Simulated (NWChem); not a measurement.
Species: BH₂OClF₂; SMILES of its parts FB(F)Cl.O

```xyz
7

B      0.2525     0.2376     0.0026
F      0.7261     0.7707     1.1648
F      0.7610     0.7752    -1.1420
Cl    -0.0594    -1.5371    -0.0030
O     -1.3690     0.9844    -0.0236
H     -1.3054     1.6212    -0.7671
H     -1.3774     1.5321     0.7900
```
Atoms are numbered in this order, from 1.

Program: NWChem. Coordinates come from a PBE-D3(BJ)/def2-SVP optimisation. B3LYP is NWChem's, with the RPA form of VWN correlation. Ions are spin-unrestricted doublets at the neutral geometry; other ion states weren't tried.

```json
[
 {"level": "B3LYP/STO-3G", "basis functions": "31", "vertical ionisation energy, ΔSCF (eV)": "8.82", "−ε(HOMO) (eV)": "5.22", "ΔSCF minus −ε(HOMO) (eV)": "3.60", "relative time": "1"},
 {"level": "B3LYP/def2-SVP", "basis functions": "84", "vertical ionisation energy, ΔSCF (eV)": "11.57", "−ε(HOMO) (eV)": "8.10", "ΔSCF minus −ε(HOMO) (eV)": "3.47", "relative time": "4"},
 {"level": "B3LYP/def2-SVPD", "basis functions": "132", "vertical ionisation energy, ΔSCF (eV)": "11.81", "−ε(HOMO) (eV)": "8.60", "ΔSCF minus −ε(HOMO) (eV)": "3.21", "relative time": "10"},
 {"level": "B3LYP/def2-TZVP", "basis functions": "173", "vertical ionisation energy, ΔSCF (eV)": "11.70", "−ε(HOMO) (eV)": "8.48", "ΔSCF minus −ε(HOMO) (eV)": "3.22", "relative time": "10"}
]
```

The last column is a rough cost ratio, cheapest run = 1.
